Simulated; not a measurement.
Starting geometry of a relaxation: Al(Me)2, multiplicity 2.

```xyz
9

Al     0.5945    -0.0644     0.6970
C      1.4349     0.1770    -1.1635
H      2.1205    -0.6093    -1.3775
H      1.9186     1.1272    -1.1847
H      0.6758     0.1804    -1.8946
C     -1.3812    -0.1676     1.1719
H     -1.8739    -1.0657     0.7152
H     -1.9504     0.6761     0.8072
H     -1.5388    -0.2537     2.2290
```
Charge 0, spin multiplicity 2.

Level of theory: PBE0/def2-TZVP, unrestricted.

After 31 energy evaluations the energy has fallen by 4.53 kcal/mol and the intended bonds are there, in a shape that is bent, 118°. The end point (C2v): minimum.

Final distances Al1–C2 1.971 Å, Al1–C6 1.971 Å; angles at Al1 118°.

No other multiplicity that converged ends lower. At the end point <S²> = 0.75. Bonds are judged by distance (1.2 times the sum of covalent radii, 1.32 for bridging hydrogen, 1.5 where pieces are held stiffly; atoms across a flat four-ring of two O, N, S or halogen bridges, and doubly bridged s-block atoms, are not joined).
